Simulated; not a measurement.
Reactions of BFH₆Si₂ (`FB[SiH2][SiH3]`).

Isolated molecules relaxed with PBE0-D4/def2-TZVP; ΔE leaves out vibrations. CCSD(T)/CBS is the MP2 limit (def2-TZVPP, def2-QZVPP) plus CCSD(T) − MP2 in def2-TZVPP, frozen cores. This one scheme is used for every species. DFT in def2-TZVPP. B3LYP here is the variant with VWN-RPA as its local correlation; programs differ in this. def2 core potentials past Kr. For Se, Sn outer-core shells are correlated without core-valence functions, which leaves a few kJ/mol of doubt a bond. Scalar relativity is left out up to krypton. One conformer a species, not always the lowest.

| reaction | PBE0-D4 (kcal/mol) | CCSD/CBS(def2) (kcal/mol) | PBE-D4 (kcal/mol) | B3LYP-D4 (kcal/mol) | CCSD(T)/CBS(def2) (kcal/mol) |
| --- | --- | --- | --- | --- | --- |
| `FB[SiH2][SiH3]` + `C[SeH]` → `C[Se]BF` + `[SiH3][SiH3]` | -23.1 | -23.6 | -22.9 | -23.3 | -24.0 |
| `FB[SiH2][SiH3]` + `[SiH3][SnH3]` → `F[BH][SnH2][SiH3]` + `[SiH3][SiH3]` | -0.9 | -2.6 | -0.8 | -1.5 | -2.5 |
| `FB[SiH2][SiH3]` + NH₃ → `NB[SiH2][SiH3]` + H–F | -3.9 | -2.8 | -3.7 | -2.3 | -3.4 |
| `FB[SiH2][SiH3]` + H₂S → `[SiH3][SiH2]BS` + H–F | 4.8 | 6.7 | 4.5 | 7.6 | 5.4 |

Largest T1 diagnostic: 0.016, for `[SiH3][SiH2]BS`.

Wall times of runs on species here (2 to 12 atoms): PBE0-D4/def2-TZVPP single point (11 runs), 0.15 to 5.5 s each; CCSD(T)/def2-TZVPP single point (11 runs), 0.25 s to 2.1 min each. They ran on 2 to 4 threads of various AMD EPYC, Arm Neoverse and Intel Xeon processors (where recorded). Some hosts were shared with other jobs. The program was a development build.
